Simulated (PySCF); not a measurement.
# Property card for `[H]/N=C\CS(=O)(=O)[O-]`

Species: C2H4NO3S (charge -1).
Cartesian coordinates in Å at the GFN2-xTB level; atoms count from 1:
```xyz
11
C2H4NO3S angstrom
N      1.6758    0.6026   -1.0904
C      1.2330   -0.2489   -0.2662
C      0.2616   -0.0461    0.7950
S     -1.3842   -0.1641   -0.1001
O     -1.3488   -1.4411   -0.7945
O     -1.4035    1.0080   -0.9606
O     -2.3482   -0.1094    0.9950
H      1.2648    1.5276   -0.9556
H      1.5855   -1.2689   -0.4105
H      0.2341   -0.8141    1.5566
H      0.2353    0.9571    1.2053
```

Structural features include: imine.

**GFN2-xTB geometry**

```
Point group of the GFN2-xTB geometry                  : C1
Rotational constants A, B, C of the GFN2-xTB geometry : 4.382, 1.772, 1.723 GHz
```

PBE0/pcSseg-1 ground state and GIAO shieldings, non-relativistic (PySCF):

```
HOMO energy                                                 : -2.33 eV
LUMO energy                                                 : 3.72 eV
HOMO–LUMO gap                                               : 6.05 eV
Lowest Hirshfeld atomic charge                              : -0.43 e on O7
Highest Hirshfeld atomic charge                             : +0.45 e on S4
13C chemical shifts (computed TMS as zero) by class         : 174.0 (C2), 68.3 (C3) ppm
1H chemical shifts (computed TMS as zero) by class          : 9.91 (H8), 7.81 (H9), 2.89 (H10/H11) ppm
Isotropic shieldings of nuclei other than C and H, by class : -77 (N1), 92 (O5/O6/O7), 182 (S4) ppm
Mayer bond orders between heavy atoms                       : N1–C2 2.01, C2–C3 1.03, C3–S4 0.81, S4–O5 1.66, S4–O6 1.66, S4–O7 1.65
```

Monoisotopic mass of the ion (most abundant isotopes, electron mass counted): 121.9917 u.

With B = h/(8π²I), that is 505.379 GHz u Å² over I, the principal moments of inertia are 115.3, 285.2 and 293.3 u Å² (most abundant isotopes); the inertial defect Ic − Ia − Ib is -107.2 u Å² (zero for a rigid planar frame, negative otherwise). The rotational constants make it an asymmetric top with κ = (2B − A − C)/(A − C) = -0.96, nearer the prolate limit (−1).

Geometry: GFN2-xTB, one conformer, isolated ion. NMR classes are plain means over equivalent atoms (diastereotopic ones count apart unless rotation or inversion swaps them), as if these changed places fast; in this geometry the members of some classes differ. No diffuse functions stand in pcSseg-1, which bears on an anion's orbital energies.

Run time: the PBE0/pcSseg-1 NMR shielding run behind this (11 atoms in its input) took 14 s on one thread of Intel Xeon Platinum 8375C, with a peak memory of 0.7 GiB. The host was shared, so the time is rough.
